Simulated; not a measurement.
Reactions of Cl2H4OSi2 (`O[SiH](Cl)[SiH2]Cl`).

Calculated with an electronic-structure code (gas phase, PBE0-D4/def2-TZVP geometries, no zero-point term in ΔE). CBS: MP2 limit from def2 TZ/QZ plus the TZ coupled-cluster correction, frozen cores. This one scheme is used for every species. DFT in def2-TZVPP. B3LYP here is the variant with VWN-RPA as its local correlation; programs differ in this. Elements past krypton have def2 core potentials. For Br, Ge, Sn outer-core shells are correlated without core-valence functions, which leaves a few kJ/mol of doubt a bond. Scalar relativity is left out up to krypton. Each species was taken in one conformer, which may not be the lowest.

```
                                                                        reaction  CCSD(T)/CBS(def2) (kJ/mol)
 `O[SiH](Cl)[SiH2]Cl` + `N[SiH](O)Cl` → `O[Si@@H](Cl)N[Si@@H](O)Cl` + `[SiH3]Cl`                         -89
`O[SiH](Cl)[SiH2]Cl` + `[OH][SnH2][OH]` → `O[SiH2][SiH](O)Cl` + `[OH][SnH2][Cl]`                         -54
                                  `O[SiH](Cl)[SiH2]Cl` → `O[SiH]` + `Cl[SiH2]Cl`                         189
                        `O[SiH](Cl)[SiH2]Cl` + HCl → `Cl[SiH2][SiH](Cl)Cl` + H₂O                           ?
                          `O[SiH](Cl)[SiH2]Cl` + CH₄ → `C[SiH2][SiH](O)Cl` + HCl                           ?
           `O[SiH](Cl)[SiH2]Cl` + `F[SiH2]P` → `O[SiH](F)[SiH2]Cl` + `P[SiH2]Cl`                          -7
     `O[SiH](Cl)[SiH2]Cl` + `CC#[C][GeH3]` → `CC#C[SiH2]Cl` + `O[SiH](Cl)[GeH3]`                         -42
                        `O[SiH](Cl)[SiH2]Cl` + HBr → `O[SiH](Cl)Br` + `[SiH3]Cl`                        -108
```

Question: Fill in the missing values. (An estimate is asked.)

Answer: the program gave: `O[SiH](Cl)[SiH2]Cl` + HCl → `Cl[SiH2][SiH](Cl)Cl` + H₂O: 0.0 kJ/mol; `O[SiH](Cl)[SiH2]Cl` + CH₄ → `C[SiH2][SiH](O)Cl` + HCl: +97.2 kJ/mol.

Largest T1 diagnostic: 0.016, for `O[SiH]`.

Wall-clock times of runs on species here (2 to 12 atoms): PBE0-D4/def2-TZVPP single point (22 runs), 0.2 to 5 s each on 2 to 4 threads, plus one NVIDIA H100 GPU for one of the runs; PBE0-D4/def2-TZVP vibrational analysis (17 runs), 0.8 s to 3.2 min each on 2 to 4 threads. They ran on various AMD EPYC, Arm Neoverse and Intel Xeon processors (where recorded). Some hosts and some GPUs were shared, and the program was a development build.
